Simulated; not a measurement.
Kinetic energies: the exact non-interacting value of the Kohn-Sham orbitals and orbital-free approximations, in hartree. Species: Ir4+ [Xe] 4f14 5d5; Cs [Xe] 6s1; H 1s1. Method: non-relativistic Kohn-Sham, r2SCAN, spin-polarised, spherical densities, point nucleus; meta-GGA in the generalised Kohn-Sham scheme; computed with a radial shooting solver on a logarithmic mesh with Libxc functionals. Every spin shell is full or empty, so the densities are truly spherical. Functionals are evaluated on that one density, not self-consistently.

functional         Ir4+       Cs         H
exact           16802.8  7554.02  0.500173
Thomas-Fermi      16015   7164.2   0.45696
von Weizsacker   6033.5   3044.3   0.50017
TF + vW           22048    10208   0.95714
TF + vW/5         17221   7773.0   0.55700
LC94              16804   7558.3   0.51018
APBEK             16809   7561.9   0.50948
Perdew 92         16686   7503.1   0.51265
Thakkar           16672   7507.5   0.51125
Pearson           16658   7486.0   0.48734
LKT               19518   8951.3   0.81116
PG1               18920   8649.8   0.77425
Ernzerhof         16721   7522.2   0.53146

Cost: 3 timed runs behind this took 0.09 to 0.38 s of wall time each, on one thread (processor not recorded).
